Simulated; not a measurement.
`OB(O)O[SiH3]` + `C[SiH2][TeH]` → `C[SiH2][Te]B(O)O` + `O[SiH3]`  (ligand exchange at a B–O bond)

Isolated molecules relaxed with PBE0-D4/def2-TZVP; ΔE leaves out vibrations. CBS: MP2 limit from def2 TZ/QZ plus the TZ coupled-cluster correction, frozen cores. DFT in def2-TZVPP. B3LYP here is the variant with VWN-RPA as its local correlation; programs differ in this. Elements past krypton have def2 core potentials. For Te outer-core shells are correlated without core-valence functions, which leaves a few kJ/mol of doubt a bond. One conformer a species, not always the lowest.

```
             level  ΔE (kJ/mol)  difference from CCSD(T)/CBS
            PBE-D4         78.8                         -7.6
         r2SCAN-D4         89.9                          3.5
          B3LYP-D4         94.1                          7.7
            r2SCAN         90.5                          4.1
             B3LYP         99.1                         12.7
SCS-MP2/def2-TZVPP         87.9                          1.5
   CCSD/def2-TZVPP         96.2                          9.8
     HF/def2-QZVPP        119.5                         33.1
    MP2/def2-QZVPP         77.8                         -8.6
    CCSD/CBS(def2)         91.9                          5.5
       CCSD(T)/CBS         86.4                            0
```

Largest T1 diagnostic among the species: 0.012.

The D4 term adds −5.0 kJ/mol with B3LYP and −2.6 kJ/mol with PBE0; it sums over pairs of atoms, weighted by their polarisabilities, and B3LYP, whose exchange is more repulsive, gets the larger term. From PBE to PBE0 (25 % exact exchange), in def2-TZVPP and without D4, ΔE moves by +6.3 kJ/mol. In def2-TZVPP, CCSD(T) changes the Hartree–Fock value by −28.0 kJ/mol (the triples alone add −5.6 kJ/mol) and MP2 changes it by −38.7 kJ/mol.

CCSD(T)/CBS has its own doubt, a few kJ/mol and more with outer-core shells, so smaller differences from it don't rank the levels.

Wall times of runs on species here (6 to 13 atoms): PBE-D4/def2-TZVPP single point (4 runs), 1.1 to 2.8 s each on 2 to 4 threads, plus one NVIDIA H100 GPU for one of the runs; PBE0-D4/def2-TZVP vibrational analysis (3 runs), 22 s to 2.1 min each on 2 to 4 threads. They ran on AMD EPYC 7R13 or Arm Neoverse V1 (where recorded). Some hosts and some GPUs were shared, so the times are rough. The program was a development build.
